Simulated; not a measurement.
Mulliken charges of CH₅BOS (`CSBO`) from PBE/def2-TZVPP (PBE0-D4/def2-TZVP geometry).

| atom | x (Å) | y (Å) | z (Å) | charge (e) |
| --- | --- | --- | --- | --- |
| C1 | -0.404 | 1.165 | -1.075 | -0.251 |
| S2 | 0.703 | 0.902 | 0.332 | -0.128 |
| B3 | 0.345 | -0.795 | 0.786 | 0.078 |
| O4 | 1.020 | -1.327 | 1.835 | -0.216 |
| H5 | -0.981 | 0.263 | -1.273 | 0.109 |
| H6 | -1.082 | 1.987 | -0.850 | 0.120 |
| H7 | 0.186 | 1.418 | -1.955 | 0.120 |
| H8 | -0.473 | -1.422 | 0.168 | -0.037 |
| H9 | 0.774 | -2.236 | 2.016 | 0.206 |

Task: By hand: the dipole of these point charges (1 e Å = 4.8032 D).

Result: Σ q r = (-0.219, -0.154, -0.174) e Å, of length 0.319 e Å = 1.53 D.

Task: How does the dipole of the full density compare? (Best estimate.)

Result: the program gave: (-0.278, -0.264, -0.184) e Å, 2.04 D; the point charges give 0.75 times that, at 10° from its direction.

Point charges leave out the atoms' own dipoles, such as those of lone pairs, and Mulliken's split depends on the basis, so the two needn't agree.

Wall times of runs on this molecule (9 atoms): PBE0-D4/def2-TZVPP single point, 2.4 s; PBE0-D4/def2-TZVP relaxation, 72 s; PBE0-D4/def2-TZVP vibrational analysis, 1.7 min. They ran on 2 threads of Arm Neoverse V2. The hosts were shared with other jobs. The program was a development build.
